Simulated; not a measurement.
A set of 12 reactions (group exchange), with CCSD(T)/CBS values in kJ/mol:

| reaction | ΔE |
| --- | --- |
| `F[SiH2][CH2][AlH2]` + `C[SiH3]` → `C[SiH2][CH2][AlH2]` + `F[SiH3]` | 11.7 |
| `OPO` + `O[SiH3]` → `O[SiH2]PO` + H₂O | 24.4 |
| `C#CC(=O)[SiH3]` + `N[SiH](Cl)O[SiH3]` → `N[Si]([SiH3])(Cl)O[SiH3]` + `C#CC=O` | -9.8 |
| `[NH2][AlH][NH2]` + `O[SiH3]` → `[NH2][AlH][SiH2]O` + NH₃ | 96.8 |
| `OC(F)[SiH2]Br` + BH₃ → `B[SiH2]C(O)F` + HBr | 110.0 |
| `[NH]=[Nb]([NH2])([NH2])[F]` + `CC(O)(O)O` → `[NH]=[Nb]([NH2])([NH2])[OH]` + `CC(O)(O)F` | 27.1 |
| `C[NH][InH][F]` + `S[CH](S)[GeH3]` → `[F][InH][GeH3]` + `CNC(S)S` | -1.8 |
| `S=C[SiH2][SeH]` + `F[SiH](F)F` → `F[Si](F)(F)[SeH]` + `[SiH3]C=S` | 13.4 |
| `[CH3][Ge]([OH])([OH])[SiH3]` + GeH₄ → `[OH][Ge]([OH])([SiH3])[GeH3]` + CH₄ | -30.3 |
| `[CH3][Al]([OH])[AlH2]` + SiH₄ → `[CH3][Al]([AlH2])[SiH3]` + H₂O | 133.4 |
| `FC/C=C/Br` + CH₄ → `CC/C=C\Br` + H–F | -48.5 |
| `CC(C)(C)Br` + `CSC` → `CCSC` + `CC(C)Br` | 10.8 |

Calculated with an electronic-structure code (gas phase, PBE0-D4/def2-TZVP geometries, no zero-point term in ΔE). CCSD(T)/CBS is the MP2 limit (def2-TZVPP, def2-QZVPP) plus CCSD(T) − MP2 in def2-TZVPP, frozen cores. This one scheme is used for every species. Double bonds are as drawn, so ΔE can hold a change between cis and trans. Functionals use def2-TZVPP. B3LYP here is the variant with VWN-RPA as its local correlation; programs differ in this. Elements past krypton have def2 core potentials. For Br, Ge, In, Nb, Se outer-core shells are correlated without core-valence functions, which leaves a few kJ/mol of doubt a bond. Scalar relativity is left out up to krypton. Each species was taken in one conformer, which may not be the lowest.

(1) Give the mean, mean absolute and largest difference (level minus CCSD(T)/CBS, kJ/mol) for: PBE-D4, PBE0-D4, B3LYP-D4, ωB97M-V, PBE, r2SCAN, PBE0, B3LYP, HF/def2-TZVPP, SCS-MP2/def2-TZVPP, CCSD/def2-TZVPP, HF/CBS(def2), MP2/CBS(def2), CCSD/CBS(def2). (Estimate.)

The largest T1 diagnostic in the set is 0.020, for `[NH]=[Nb]([NH2])([NH2])[F]` (customary mark 0.02).

CCSD(T)/CBS is a level of theory with its own doubt, and the functionals carry their triple-zeta basis error, so these figures describe this set and don't rank the functionals.

Answers

(1) The program gave:
```tsv
level	mean	mean absolute	largest
PBE-D4	-8.6	11.2	-25.5
PBE0-D4	-6.9	8.4	-23.2
B3LYP-D4	-1.4	5.8	-19.2
ωB97M-V	1.6	4.9	-13.4
PBE	-7.1	11.0	-25.8
r2SCAN	-1.2	5.2	-18.5
PBE0	-5.5	8.1	-23.4
B3LYP	1.0	8.2	26.2
HF/def2-TZVPP	8.2	12.2	28.1
SCS-MP2/def2-TZVPP	5.3	5.4	14.5
CCSD/def2-TZVPP	1.2	3.0	7.2
HF/CBS(def2)	8.8	12.6	29.3
MP2/CBS(def2)	3.3	5.2	12.9
CCSD/CBS(def2)	0.8	1.2	2.8
```

Wall times of runs on species here (2 to 14 atoms): PBE-D4/def2-TZVPP single point (45 runs), 0.2 to 9.5 s each on 2 to 4 threads, plus one NVIDIA H100 GPU for 5 of the runs; B97M-V/def2-TZVPP single point (36 runs), 0.45 to 13 s each on 2 to 4 threads, plus one NVIDIA H100 GPU for 2 of the runs; MP2/def2-QZVPP single point (33 runs), 4.3 to 31 s each on 2 to 4 threads, plus one NVIDIA H100 GPU for 5 of the runs; PBE0-D4/def2-TZVP vibrational analysis (36 runs), 0.8 s to 4.1 min each on 2 to 4 threads, plus one NVIDIA H100 GPU for 2 of the runs. They ran on various AMD EPYC, Arm Neoverse and Intel Xeon processors (where recorded). Some hosts and some GPUs were shared, so the times are rough. The program was a development build.
